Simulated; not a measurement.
Species: N$_{2}$H$_{2}$, charge 0, singlet. N2H2 (SMILES N=N).
wB97X-D3(BJ)/def2-SVP geometry:
```xyz
4

N      0.3073     0.2720     0.4757
N     -0.1336    -0.1539    -0.5942
H     -0.2453    -0.0627     1.2952
H     -0.9707    -0.7635    -0.4652
```
Charge 0, spin multiplicity 1.

Hartree-Fock and CCSD correlation energies in hartree. Radicals and triplets start from unrestricted determinants; spin-orbit coupling is neglected. Cores are frozen in correlated methods. No relativity. The restricted determinant of H2N2 (N=N, singlet) is unstable towards broken spin symmetry in at least one set run.

```json
[
 {"basis": "cc-pVTZ", "X": "3", "E(HF)": "-110.02944", "E(corr, CCSD)": "-0.42088"},
 {"basis": "cc-pVQZ", "X": "4", "E(HF)": "-110.03790", "E(corr, CCSD)": "-0.44404"},
 {"basis": "cc-pV5Z", "X": "5", "E(HF)": "-110.04005", "E(corr, CCSD)": "withheld"}
]
```

Q: Fit E(corr) = E∞ + A/X³ to X = 3 and 4, predict X = 5, and compare with the run.

A: A = (-0.42088 - (-0.44404))/(1/27 - 1/64) = 1.0816; E∞ = -0.44404 - A/64 = -0.46094; at X = 5, E∞ + A/125 = -0.45229. The run gave -0.45195, 0.34 mEh above the prediction. The same form on X = 4 and 5 gives E∞ = -0.46025, 0.69 mEh above the first estimate.
